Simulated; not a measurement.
The numbers below are computed, except where a source is named.
The mean radii <r> (bohr) of the occupied orbitals of an atom or ion are listed with their occupations. Code: a radial shooting solver on a logarithmic mesh with Libxc functionals. Model: Dirac Kohn-Sham, BLYP, spin-unpolarised, spherical densities, finite nucleus; Fermi nuclear charge, rms radius of each element as measured or else 0.836 A^(1/3) + 0.57 fm.

| orbital | occ. | <r> |
|---|---|---|
| 1s1/2 | 2 | 0.01554 |
| 2s1/2 | 2 | 0.06452 |
| 2p1/2 | 2 | 0.05276 |
| 2p3/2 | 4 | 0.06186 |
| 3s1/2 | 2 | 0.1646 |
| 3p1/2 | 2 | 0.1550 |
| 3p3/2 | 4 | 0.1703 |
| 3d3/2 | 4 | 0.1471 |
| 3d5/2 | 6 | 0.1517 |

Name the element and its charge. Open shells, if any, fill j = l - 1/2 first.

Answer. Z = 84, polonium, charge +56: Po56+ in [Ar] 3d10. The 1s radius gives Z: for a bare nucleus <r> = (2 gamma + 1)/(2Z) with gamma = sqrt(1 - (Z/c)^2), 0.01536 bohr for Z = 84, and screening makes it slightly larger (0.01554 here). The occupations add up to 28, and the charge is Z minus that.

Cost: the calculation behind this took 0.06 s of wall time on one thread (processor not recorded).
